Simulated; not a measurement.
Bh2+, 105 electrons, occupied as [Rn] 5f14 6d3 7s1 7p1 (not the ground configuration). Calculated with a radial shooting solver on a logarithmic mesh with Libxc functionals: scalar-relativistic Kohn-Sham, PBE, spin-polarised, spherical densities, finite nucleus; open shells are filled with parallel spins first (spin-orbit coupling, left out, can overturn this in heavy ions); Fermi nuclear charge, rms radius 5.97 fm (estimated from 0.836 A^(1/3) + 0.57 fm).

Normalised radial functions P(r) = r R(r), r in bohr:

r	5f down	6d up
0.0005521	0.0000	0.0000
0.0008851	0.0000	0.0000
0.00143	0.0000	0.0001
0.002312	0.0000	0.0002
0.003706	0.0000	0.0006
0.005989	0.0001	0.0020
0.009602	0.0004	0.0065
0.01552	0.0019	0.0201
0.02488	0.0094	0.0545
0.0402	0.0420	0.1225
0.06497	0.1534	0.1874
0.1042	0.4067	0.1036
0.1683	0.6696	-0.1826
0.2699	0.3653	-0.1742
0.4361	-0.6728	0.3133
0.6992	-1.2167	0.1712
1.13	-0.7575	-0.5914
1.826	-0.2132	-0.7904
2.928	-0.0252	-0.3969
4.731	-0.0007	-0.0685
7.585	0.0000	-0.0027

5f down: eigenvalue -58.538 eV, 1 radial node at r = 0.326 bohr, <r> = 0.824 bohr, 90 % of the charge inside 1.26 bohr. 6d up: eigenvalue -25.503 eV, 3 radial nodes at r = 0.126, 0.324, 0.783 bohr, <r> = 1.91 bohr, 90 % of the charge inside 2.84 bohr.

Timing: the run behind this took 0.38 s of wall time on one thread (processor not recorded).
